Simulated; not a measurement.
The input (input.yaml):

```yaml
crystal:
  periodic: [false, false, false]
  atoms:
    - { symbol: Ga, position_ang: [0.063696, -0.132536, -0.095451] }
    - { symbol: H, position_ang: [-0.081928, 0.391112, 1.37893] }
    - { symbol: O, position_ang: [1.690654, -0.258196, -0.847503] }
    - { symbol: H, position_ang: [1.633499, -0.636441, -1.745937] }
    - { symbol: O, position_ang: [-1.266624, -0.675378, -1.192007] }
    - { symbol: H, position_ang: [-2.143789, -0.603456, -0.772544] }
    - { symbol: C, position_ang: [-0.029251, 0.122607, 3.668427] }
    - { symbol: F, position_ang: [-0.801992, -0.957313, 3.754899] }
    - { symbol: F, position_ang: [1.226694, -0.164588, 3.982965] }
    - { symbol: F, position_ang: [-0.500759, 1.115489, 4.413822] }
magnetization:
  spin_polarized: true
  initial_magnetization: 1
basis:
  gaussian: { orbitals: def2-SVP }
hamiltonian:
  xc: pbe
relax:
  f_tol: 0.03
  max_steps: 50
```

Launched with:

```bash
$ dft run input.yaml --threads 4 --pin off --max-ram 5120MiB --backend cpu --events-out ev --progress --plain --runs-dir out
```

Hardware: 4 threads of Arm Neoverse V1, on a shared host.

Task: Roughly how long does this run take, and how much memory?

Result: 9.3 s, with a peak of 0.21 GiB, for 3 ionic steps.
